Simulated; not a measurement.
All-electron atom: Bh I in [Rn] 5f14 6d6 7s1 (not the ground configuration).

All-electron calculation, Dirac Kohn-Sham, PBE, spin-unpolarised, spherical densities, point nucleus; open shells fill j = l - 1/2 first. Program: a radial shooting solver on a logarithmic mesh with Libxc functionals.

Energy parts (eV):
| part | energy |
|---|---|
| total | -1139756.27 |
| kinetic | 1575153.87 |
| electron-nucleus | -3109912.01 |
| Hartree | 412485.07 |
| exchange-correlation | -17483.19 |

Orbitals (lengths in bohr, moments of r in powers of bohr; r(max) is where P^2 peaks; r(90%) holds 90 % of the orbital's charge):
[
 {"orbital": "1s1/2", "occ.": "2", "eigenvalue (eV)": "-170164.5", "<1/r>": "169.7", "<r^4>": "8.184e-08", "r(90%)": "0.0201", "r(max)": "0.005883"},
 {"orbital": "2s1/2", "occ.": "2", "eigenvalue (eV)": "-33816.59", "<1/r>": "44.62", "<r^4>": "0.00001016", "r(90%)": "0.0703", "r(max)": "0.03761"},
 {"orbital": "2p1/2", "occ.": "2", "eigenvalue (eV)": "-32715.30", "<1/r>": "44.30", "<r^4>": "5.511e-06", "r(90%)": "0.0599", "r(max)": "0.02535"},
 {"orbital": "2p3/2", "occ.": "4", "eigenvalue (eV)": "-24294.76", "<1/r>": "27.21", "<r^4>": "0.00001446", "r(90%)": "0.0767", "r(max)": "0.03652"},
 {"orbital": "3s1/2", "occ.": "2", "eigenvalue (eV)": "-8929.855", "<1/r>": "15.74", "<r^4>": "0.0003646", "r(90%)": "0.171", "r(max)": "0.1077"},
 {"orbital": "3p1/2", "occ.": "2", "eigenvalue (eV)": "-8439.234", "<1/r>": "15.57", "<r^4>": "0.0003008", "r(90%)": "0.164", "r(max)": "0.09868"},
 {"orbital": "3p3/2", "occ.": "4", "eigenvalue (eV)": "-6423.626", "<1/r>": "11.02", "<r^4>": "0.0006036", "r(90%)": "0.195", "r(max)": "0.1205"},
 {"orbital": "3d3/2", "occ.": "4", "eigenvalue (eV)": "-5714.721", "<1/r>": "10.92", "<r^4>": "0.0003671", "r(90%)": "0.173", "r(max)": "0.09143"},
 {"orbital": "3d5/2", "occ.": "6", "eigenvalue (eV)": "-5352.585", "<1/r>": "10.19", "<r^4>": "0.0004403", "r(90%)": "0.181", "r(max)": "0.09686"},
 {"orbital": "4s1/2", "occ.": "2", "eigenvalue (eV)": "-2475.655", "<1/r>": "6.704", "<r^4>": "0.006942", "r(90%)": "0.356", "r(max)": "0.2386"},
 {"orbital": "4p1/2", "occ.": "2", "eigenvalue (eV)": "-2247.297", "<1/r>": "6.564", "<r^4>": "0.006828", "r(90%)": "0.355", "r(max)": "0.2337"},
 {"orbital": "4p3/2", "occ.": "4", "eigenvalue (eV)": "-1683.808", "<1/r>": "5.014", "<r^4>": "0.01250", "r(90%)": "0.412", "r(max)": "0.2740"},
 {"orbital": "4d3/2", "occ.": "4", "eigenvalue (eV)": "-1343.989", "<1/r>": "4.845", "<r^4>": "0.01208", "r(90%)": "0.411", "r(max)": "0.2601"},
 {"orbital": "4d5/2", "occ.": "6", "eigenvalue (eV)": "-1249.167", "<1/r>": "4.584", "<r^4>": "0.01404", "r(90%)": "0.426", "r(max)": "0.2707"},
 {"orbital": "4f5/2", "occ.": "6", "eigenvalue (eV)": "-801.9814", "<1/r>": "4.362", "<r^4>": "0.01204", "r(90%)": "0.412", "r(max)": "0.2230"},
 {"orbital": "4f7/2", "occ.": "8", "eigenvalue (eV)": "-774.6507", "<1/r>": "4.264", "<r^4>": "0.01292", "r(90%)": "0.419", "r(max)": "0.2275"},
 {"orbital": "5s1/2", "occ.": "2", "eigenvalue (eV)": "-605.3344", "<1/r>": "3.070", "<r^4>": "0.1055", "r(90%)": "0.699", "r(max)": "0.4792"},
 {"orbital": "5p1/2", "occ.": "2", "eigenvalue (eV)": "-507.8969", "<1/r>": "2.946", "<r^4>": "0.1188", "r(90%)": "0.721", "r(max)": "0.4865"},
 {"orbital": "5p3/2", "occ.": "4", "eigenvalue (eV)": "-353.0661", "<1/r>": "2.345", "<r^4>": "0.2192", "r(90%)": "0.840", "r(max)": "0.5642"},
 {"orbital": "5d3/2", "occ.": "4", "eigenvalue (eV)": "-215.6189", "<1/r>": "2.134", "<r^4>": "0.3091", "r(90%)": "0.917", "r(max)": "0.5884"},
 {"orbital": "5d5/2", "occ.": "6", "eigenvalue (eV)": "-193.2993", "<1/r>": "2.026", "<r^4>": "0.3654", "r(90%)": "0.956", "r(max)": "0.6113"},
 {"orbital": "6s1/2", "occ.": "2", "eigenvalue (eV)": "-95.6022", "<1/r>": "1.312", "<r^4>": "2.186", "r(90%)": "1.49", "r(max)": "0.9755"},
 {"orbital": "6p1/2", "occ.": "2", "eigenvalue (eV)": "-63.8416", "<1/r>": "1.186", "<r^4>": "3.229", "r(90%)": "1.65", "r(max)": "1.040"},
 {"orbital": "6p3/2", "occ.": "4", "eigenvalue (eV)": "-36.3061", "<1/r>": "0.9222", "<r^4>": "7.615", "r(90%)": "2.04", "r(max)": "1.249"},
 {"orbital": "5f5/2", "occ.": "6", "eigenvalue (eV)": "-35.9442", "<1/r>": "1.594", "<r^4>": "1.169", "r(90%)": "1.27", "r(max)": "0.6807"},
 {"orbital": "5f7/2", "occ.": "8", "eigenvalue (eV)": "-31.8698", "<1/r>": "1.549", "<r^4>": "1.326", "r(90%)": "1.30", "r(max)": "0.6948"},
 {"orbital": "7s1/2", "occ.": "1", "eigenvalue (eV)": "-6.8104", "<1/r>": "0.4320", "<r^4>": "156.9", "r(90%)": "4.36", "r(max)": "2.468"},
 {"orbital": "6d3/2", "occ.": "4", "eigenvalue (eV)": "-4.4206", "<1/r>": "0.6032", "<r^4>": "67.21", "r(90%)": "3.45", "r(max)": "1.625"},
 {"orbital": "6d5/2", "occ.": "2", "eigenvalue (eV)": "-2.9155", "<1/r>": "0.5426", "<r^4>": "116.7", "r(90%)": "3.93", "r(max)": "1.748"}
]

The highest occupied level is 6d5/2 at -2.915 eV. The density falls to 0.001 e/bohr^3 at r = 4.70 bohr.

The calculation behind this needed 0.23 s of wall time on one thread (processor not recorded).
